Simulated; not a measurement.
Mulliken charges of CH5AsSe (`C[AsH][SeH]`) from B3LYP/def2-TZVPP (PBE0-D4/def2-TZVP geometry).

```csv
atom,x (Å),y (Å),z (Å),charge (e)
C1,-0.549,0.947,-0.442,-0.371
As2,0.950,-0.327,-0.437,0.192
Se3,0.206,-1.779,1.299,-0.222
H4,-0.252,1.821,-1.028,0.116
H5,-0.825,1.257,0.564,0.123
H6,-1.402,0.469,-0.923,0.122
H7,1.820,0.493,0.509,-0.020
H8,0.143,-2.938,0.401,0.060
```

Problem. By hand: the dipole of these point charges (1 e Å = 4.8032 D).

Solution. Σ q r = (0.011, 0.218, -0.357) e Å, of length 0.418 e Å = 2.01 D.

Problem. How does the dipole of the full density compare? (Estimate.)

Solution. Computed: (-0.070, 0.200, -0.189) e Å, 1.36 D; the point charges give 1.48 times that, at 22° from its direction.

Point charges leave out the atoms' own dipoles, such as those of lone pairs, and Mulliken's split depends on the basis, so the two needn't agree.

B3LYP here is the variant with VWN-RPA as its local correlation; programs differ in this.

Wall-clock times of runs on this molecule (8 atoms): PBE0-D4/def2-TZVPP single point, 2.1 s; PBE0-D4/def2-TZVP relaxation, 25 s; PBE0-D4/def2-TZVP vibrational analysis, 78 s. They ran on 4 threads (processor not recorded). The program was a development build.
